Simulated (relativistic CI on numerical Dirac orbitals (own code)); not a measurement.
Computed by Dirac-Coulomb-Breit CI, separate exchange-only KLI orbitals for each configuration, model QED (radiative potential, 1s self-energy scaled to tabulated hydrogen-like ionisation energies), unscaled Slater integrals (own radial code, finite nucleus).

The strongest absorption lines from the ground level of an ion, among the configurations computed and to levels below about 1120 eV (vacuum wavelength in Å, gf): 13.124 (0.6), 13.179 (0.39), 13.225 (0.11), 13.316 (0.05), 13.317 (0.042), 13.357 (0.11), 34.764 (2.2), 113.27 (0.34).

**Question.** Which ion is it?
A. Og LVIII
B. Ds XLVIII
C. No XLII
D. Ds L

**Answer.** D. Ds L has 61 electrons and the ground level 4d¹⁰4f¹⁴5s ²S1/2; the strongest line goes to 4d¹⁰4f¹⁴5p ²P°3/2. The pattern of lines fixes the number of electrons, and along that sequence the line energies rise steadily with the charge (about as its square where n changes within one kind of shell, about linearly where n is kept but much faster in heavy ions where fine structure, which grows about as Z⁴, sets the gap, and irregularly where shells cross), which fixes Z. Configurations outside the model, such as inner-shell arrays, can give stronger lines. At this charge energies of transitions that change n are usually good to better than 1 %, and those within a shell (Δn = 0) to a few per cent.

LS names give the leading component of a level, which can be under half, so a name can repeat, a term be missing and a line seem to break the LS rules.

The run behind this took 1.3 s on one thread (processor not recorded).
